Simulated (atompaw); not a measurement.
**PBE PAW (atompaw) dataset for Np, scalar-relativistic all-electron reference.**

The input file (atompaw 4.2.0.5):

```
Np 93
GGA-PBE scalarrelativistic loggrid 2001 logderivrange -6 5 276
7 7 6 5 0 0
7 0 1.75
7 1 0
6 2 1
5 3 4
0 0 0
c
c
c
c
c
v
v
c
c
c
c
v
v
c
c
c
v
c
v
3
3.00 2.25 2.15 2.10
n
n
y
0.05
n
y
1.25
n
custom polynom gramschmidtortho besselshape
bessel
1.80
3.00
2.15
3.00
3.00
3.00
1.75
3.00
PWSCFOUT
UPFDX 0.0125d0 UPFXMIN -7.d0 UPFZMESH 93.d0
END
```

Command:

```bash
atompaw < Np.input > Np.log
```

Resulting log (summary file):

```
Completed calculations for Np (AE)

 Exchange-correlation type: GGA, Perdew-Burke-Ernzerhof

 Radial integration grid is logarithmic
 r0 =   7.4649135E-05 h =   6.9423696E-03   n =      2001 rmax =   8.0000000E+01

 Scalar relativistic calculation

 AEatom converged in  34 iterations
   nz     =  93.00
   delta  =       1.754454941274E-14

 All Electron Orbital energies:
  n  l      occupancy      energy
  1  0      2.0000000E+00 -8.7633685E+03
  2  0      2.0000000E+00 -1.6454502E+03
  3  0      2.0000000E+00 -4.1707591E+02
  4  0      2.0000000E+00 -1.0713079E+02
  5  0      2.0000000E+00 -2.4065826E+01
  6  0      2.0000000E+00 -3.7773663E+00
  7  0      1.7500000E+00 -4.0620545E-01
  2  1      6.0000000E+00 -1.3606975E+03
  3  1      6.0000000E+00 -3.3829369E+02
  4  1      6.0000000E+00 -8.1424623E+01
  5  1      6.0000000E+00 -1.6081148E+01
  6  1      6.0000000E+00 -1.8692470E+00
  7  1      0.0000000E+00 -1.5608034E-01
  3  2      1.0000000E+01 -2.7137718E+02
  4  2      1.0000000E+01 -5.6036884E+01
  5  2      1.0000000E+01 -7.7974131E+00
  6  2      1.0000000E+00 -2.6339231E-01
  4  3      1.4000000E+01 -2.9270712E+01
  5  3      4.0000000E+00 -4.1919450E-01

 Total energy
   Total                    :   -57534.56892536026135

 ---
 Completed calculations for Np (SC)

 Exchange-correlation type: GGA, Perdew-Burke-Ernzerhof

 Radial integration grid is logarithmic
 r0 =   7.4649135E-05 h =   6.9423696E-03   n =      2001 rmax =   8.0000000E+01

 Scalar relativistic calculation

 SCatom converged in   4 iterations
   nz     =  93.00
   delta  =       7.651753292495E-15

 Valence Electron Orbital energies:
  n  l      occupancy      energy
   6  0      2.0000000E+00 -3.7773663E+00
   7  0      1.7500000E+00 -4.0620545E-01
   6  1      6.0000000E+00 -1.8692470E+00
   7  1      0.0000000E+00 -1.5608034E-01
   6  2      1.0000000E+00 -2.6339231E-01
   5  3      4.0000000E+00 -4.1919450E-01

 Total energy
   Total                    :   -57534.56892533910286
   Valence                  :    -1062.31388049593602

 PAW parameters:
       lmax =            3
         rc =    3.0198416647926356
        irc =         1529
   rc_shape =    2.2560522857597936
    rc_vloc =    2.1640054614303073
    rc_core =    2.1047368238600219
   Vloc: truncated form - Vps(r)=A.sin(qr)/r for r<rc
   Projector type: polynomial pseudization + Gram-Schmidt ortho.
   Bessel compensation charge shape zeroed at   2.2561E+00

 Number of basis functions     8
 No.   n  nodes  l      Energy         Cp coeff         Occ
  1    6    5    0   -0.3777366E+01  0.1000000E+01  0.2000000E+01
  2    7    6    0   -0.4062054E+00  0.9911056E+00  0.1750000E+01
  3    6    4    1   -0.1869247E+01  0.1000000E+01  0.6000000E+01
  4    7    5    1   -0.1560803E+00  0.3974368E+01  0.0000000E+00
  5    6    3    2   -0.2633923E+00  0.1000000E+01  0.1000000E+01
  6  999    4    2    0.5000000E-01  0.6657694E-01  0.0000000E+00
  7    5    1    3   -0.4191945E+00  0.1000000E+01  0.4000000E+01
  8  999    2    3    0.1250000E+01  0.8255386E+00  0.0000000E+00

 Eigenvalues of overlap operator (in the basis of projectors):
    1        3.69202994E-01
    2        4.09334669E-01
    3        6.87971105E-01
    4        9.21497761E-01
    5        2.19770229E+01
    6        1.06188018E+02
    7        1.13911216E+02
    8        1.39021665E+03

 Orbital leakage outside PAW augmentation regions
   orb  is_core?  %out_of_sphere
   1 0    T           0.00
   2 0    T           0.00
   3 0    T           0.00
   4 0    T           0.00
   5 0    T           0.00
   6 0    F           0.40
   7 0    F          74.83
   2 1    T           0.00
   3 1    T           0.00
   4 1    T           0.00
   5 1    T           0.00
   6 1    F           3.66
   7 1    F          94.33
   3 2    T           0.00
   4 2    T           0.00
   5 2    T           0.00
   6 2    F          45.75
   4 3    T           0.00
   5 3    F           3.29

 Summary of PAW energies
   Total valence energy     :  -1062.31387737505088
   Smooth energy            :     86.21387061969000
   One center               :  -1148.52774799474082
   Smooth kinetic           :     38.42890617566573
   Vloc energy              :     28.54038773384990
   Smooth exch-corr         :    -14.94802192536248
   One-center xc            :   -947.29476840644406
```

The run took about 9.7 s on one core of a shared server CPU.
